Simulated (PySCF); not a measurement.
One of the candidates below gave these computed data.

All candidates are C5H7Cl2FSi.

| technique | computed result |
| --- | --- |
| 13C NMR | chemical shifts (computed TMS as zero) by class: 117.9 (1 C), 107.3 (1 C), 78.4 (1 C), 31.2 (1 C), 5.8 (1 C) ppm [GIAO PBE0/pcSseg-1] |
| NMR, other nuclei | isotropic shieldings of nuclei other than C and H, by class: 362 (1 F), 395 (1 Si), 733 (1 Cl), 940 (1 Cl) ppm [GIAO PBE0/pcSseg-1] |
| 1H NMR | chemical shifts (computed TMS as zero) by class: 6.28 (1 H), 4.52 (1 H), 3.14 (1 H), 3.03 (1 H), 2.14 (3 H) ppm [GIAO PBE0/pcSseg-1] |
| Dipole | 2.94 D [PBE0/pcSseg-1] |
| Rotational structure | rotational constants A, B, C: 0.902, 0.643, 0.394 GHz [GFN2-xTB] |

Gas-phase values; electronic properties from PySCF, density fitting. Levels stand in brackets. Isolated species at its GFN2-xTB geometry (one conformer only). NMR classes are plain means over equivalent atoms (diastereotopic ones count apart unless rotation or inversion swaps them), as if these changed places fast.

Question: Which candidate is it?
A. `FC[Si@H](Cl)C1=C(Cl)CC1`
B. `CC#C[Si@@H](CCl)[C@H](F)Cl`
C. `C#C[SiH2][C@@H](CF)C(Cl)Cl`

Answer: B. It is `CC#C[Si@@H](CCl)[C@H](F)Cl`. Numbering: `[CH3:1][C:2]#[C:3][Si@@H:4]([CH2:5][Cl:6])[C@H:7]([F:8])[Cl:9]`. Its formula, C5H7Cl2FSi, gives 2 degrees of unsaturation: 0 rings and 2 π bonds in the structure found. 5 carbons fall into 5 classes; from least to most shielded: alkyne carbon [C2] (117.9 ppm), sp3 C–F carbon [C7] (107.3 ppm), alkyne carbon [C3] (78.4 ppm), sp3 C–Cl carbon [C5] (31.2 ppm), propargylic carbon [C1] (5.8 ppm). Hydrogen classes from least to most shielded: 1 H on an sp3 C–F carbon, C7 (6.28 ppm), 1 H on an SiH silicon, Si4 (4.52 ppm), 1 H on an sp3 C–Cl carbon, C5 (3.14 ppm), 1 H on an sp3 C–Cl carbon, C5 (3.03 ppm), 3 H on a propargylic carbon, C1 (2.14 ppm). The other shieldings belong to: 362 ppm, alkyl fluorine [F8]; 395 ppm, SiH silicon [Si4]; 733 ppm, chlorine on a fluorinated carbon [Cl9]; 940 ppm, alkyl chlorine [Cl6]. The optimised geometry has point group C1 and is an asymmetric top.

The others, at the same levels:
- `C#C[SiH2][C@@H](CF)C(Cl)Cl` fails: its computed 13C shifts are 106.7 (1 C), 87.8 (1 C), 85.6 (1 C), 84.2 (1 C), 42.5 (1 C) ppm, 1H shifts are 6.53 (1 H), 5.58 (1 H), 5.26 (1 H), 4.50 (1 H), 4.43 (1 H), 2.41 (1 H), 2.00 (1 H) ppm and rotational constant A is 1.039 GHz (against 0.902 GHz).
- `FC[Si@H](Cl)C1=C(Cl)CC1` fails: its computed 13C shifts are 162.8 (1 C), 147.4 (1 C), 79.9 (1 C), 41.6 (1 C), 28.1 (1 C) ppm, 1H shifts are 5.53 (1 H), 4.96 (1 H), 4.86 (1 H), 2.95 (1 H), 2.95 (1 H), 2.65 (1 H), 2.54 (1 H) ppm and rotational constant A is 1.195 GHz (against 0.902 GHz).

Each candidate is one conformer, not necessarily the lowest. Dipoles, sizes and rotational constants follow the conformer. The torsions of the flexible species, by atom-mapped SMILES:
- `[CH3:1][C:2]#[C:3][Si@@H:4]([CH2:5][Cl:6])[C@H:7]([F:8])[Cl:9]`: C3–Si4–C5–Cl6 -65°, C3–Si4–C7–F8 -173°
- `[CH:1]#[C:2][SiH2:3][C@@H:4]([CH2:5][F:6])[CH:7]([Cl:8])[Cl:9]`: C2–Si3–C4–C5 -164°, Si3–C4–C5–F6 -45°, Si3–C4–C7–Cl8 -57°
- `[F:1][CH2:2][Si@H:3]([Cl:4])[C:5]1=[C:6]([Cl:7])[CH2:8][CH2:9]1`: F1–C2–Si3–Cl4 178°, C2–Si3–C5–C6 -96°

Cost: 3 timed runs behind this (PBE0/pcSseg-1 NMR shielding; inputs of 16 atoms) needed 41 s to 2.1 min of wall time each, on one thread of Arm Neoverse V1 or Intel Xeon at 2.5 GHz. The hosts were shared, so the times are rough.
